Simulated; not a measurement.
Reactions of CH7AsSi, SMILES `[SiH3]C[AsH2]`.

Program: an electronic-structure code. Geometries: PBE0-D4/def2-TZVP. ΔE: electronic, gas phase. CCSD(T)/CBS is the MP2 limit (def2-TZVPP, def2-QZVPP) plus CCSD(T) − MP2 in def2-TZVPP, frozen cores. This one scheme is used for every species. Functionals use def2-TZVPP. For As, Se outer-core shells are correlated without core-valence functions, which leaves a few kJ/mol of doubt a bond. Scalar relativity is left out up to krypton. One conformer a species, not always the lowest.

```json
{"reaction": "`[SiH3]C[AsH2]` + ethanol → `OCC[AsH2]` + `C[SiH3]`", "r2SCAN-D4 (eV)": "0.04", "ωB97M-V (eV)": "0.04", "HF/CBS(def2) (eV)": "0.05", "PBE-D4 (eV)": "0.05"}
{"reaction": "`[SiH3]C[AsH2]` + `OC[SeH]` → `[SiH3]C[SeH]` + `OC[AsH2]`", "r2SCAN-D4 (eV)": "0.25", "ωB97M-V (eV)": "0.23", "HF/CBS(def2) (eV)": "0.21", "PBE-D4 (eV)": "0.24"}
{"reaction": "`[SiH3]C[AsH2]` + `BN=C` → `C=NBC[SiH3]` + arsine", "r2SCAN-D4 (eV)": "-0.41", "ωB97M-V (eV)": "-0.39", "HF/CBS(def2) (eV)": "-0.40", "PBE-D4 (eV)": "-0.38"}
{"reaction": "`[SiH3]C[AsH2]` + `O=CO[SiH3]` → `[SiH3]O[AsH2]` + `O=CC[SiH3]`", "r2SCAN-D4 (eV)": "0.52", "ωB97M-V (eV)": "0.44", "HF/CBS(def2) (eV)": "0.30", "PBE-D4 (eV)": "0.53"}
{"reaction": "`[SiH3]C[AsH2]` + `CC[CH2][ZnH]` → `C[SiH2]C[AsH2]` + `C[CH2][ZnH]`", "r2SCAN-D4 (eV)": "-0.41", "ωB97M-V (eV)": "-0.40", "HF/CBS(def2) (eV)": "-0.36", "PBE-D4 (eV)": "-0.39"}
{"reaction": "`[SiH3]C[AsH2]` + `CN[SiH3]` → `CN([SiH3])[AsH2]` + `C[SiH3]`", "r2SCAN-D4 (eV)": "0.01", "ωB97M-V (eV)": "0.01", "HF/CBS(def2) (eV)": "0.01", "PBE-D4 (eV)": "0.02"}
{"reaction": "`[SiH3]C[AsH2]` + `C[SeH]` → `C[Se][AsH2]` + `C[SiH3]`", "r2SCAN-D4 (eV)": "-0.72", "ωB97M-V (eV)": "-0.67", "HF/CBS(def2) (eV)": "-0.72", "PBE-D4 (eV)": "-0.73"}
{"reaction": "`[SiH3]C[AsH2]` + `C[SiH2][SiH2][AlH2]` → `C[SiH2][SiH2][AsH2]` + `[AlH2][CH2][SiH3]`", "r2SCAN-D4 (eV)": "-0.67", "ωB97M-V (eV)": "-0.70", "HF/CBS(def2) (eV)": "-0.65", "PBE-D4 (eV)": "-0.58"}
{"reaction": "`[SiH3]C[AsH2]` + `O[SiH2]S` → `O[SiH2]SC[SiH3]` + arsine", "r2SCAN-D4 (eV)": "0.36", "ωB97M-V (eV)": "0.36", "HF/CBS(def2) (eV)": "0.43", "PBE-D4 (eV)": "0.33"}
```

(1) Give the CCSD(T)/CBS values in the same order. (An estimate is asked.)

Largest T1 diagnostic: 0.016, for `BN=C`.

## Answers

(1) Computed: 0.05, 0.22, -0.36, 0.45, -0.38, 0.02, -0.65, -0.64, 0.38 eV.

Wall times of runs on species here (4 to 13 atoms): PBE-D4/def2-TZVPP single point (25 runs), 0.35 to 4.6 s each on 2 to 4 threads; r2SCAN-D4/def2-TZVPP single point (25 runs), 0.65 to 8.5 s each on 2 to 4 threads; wB97M-V/def2-TZVPP single point (25 runs), 1.1 to 21 s each on 2 to 4 threads; MP2/def2-QZVPP single point (21 runs), 7.5 to 57 s each on 2 to 4 threads; CCSD(T)/def2-TZVPP single point (23 runs), 0.95 s to 6.6 min each on 2 to 4 threads; CCSD(T)/def2-QZVPP single point, 2.5 min on 2 threads. They ran on various AMD EPYC, Arm Neoverse and Intel Xeon processors (where recorded). Some hosts were shared with other jobs. The program was a development build.
